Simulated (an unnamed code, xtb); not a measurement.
One start relaxed at several levels (xtb for GFN2-xTB, else the unnamed code in def2-TZVP; the unnamed code runs unrestricted): Cl4HSi2 (intended: SMILES Cl[Si](Cl)[SiH](Cl)Cl), reference geometry (rough xTB geometry).

```xyz
7

Cl     1.4118     0.9412    -2.2544
Si     0.2386     1.2286    -0.6139
Cl    -1.5241     1.9734    -1.3101
Si    -0.0294    -0.7232     0.5974
Cl     1.7479    -1.0830     1.4948
Cl    -1.4016    -0.3144     2.0298
H     -0.4432    -2.0227     0.0565
```
Charge 0, spin multiplicity 2.

Bonds are judged by distance (1.2 times the sum of covalent radii, 1.32 for bridging hydrogen, 1.5 where pieces are held stiffly; atoms across a flat four-ring of two O, N, S or halogen bridges, and doubly bridged s-block atoms, are not joined).

The multiplicity alone is fixed; the levels may sit in different spatial states.

```tsv
level	first stationary point	lowering from it (kcal/mol)	final structure	point group	Cl–Si bonds (Å)	Si–Si bonds (Å)	Si–H bonds (Å)	lowest mode (cm⁻¹)	rough cost (core-s, shared machine)
GFN2-xTB	minimum	0.0	same bonds	Cs	2.023 to 2.037	2.313	1.467	22	-
PBE	minimum	0.0	same bonds	Cs	2.060 to 2.076	2.377	1.492	22	500
B3LYP (VWN5)	minimum	0.0	same bonds	Cs	2.058 to 2.073	2.379	1.477	22	1000
```

GFN2-xTB: This xTB method has no spin polarisation; the multiplicity only sets the occupations.
PBE, B3LYP (VWN5): At the end point <S²> = 0.75.
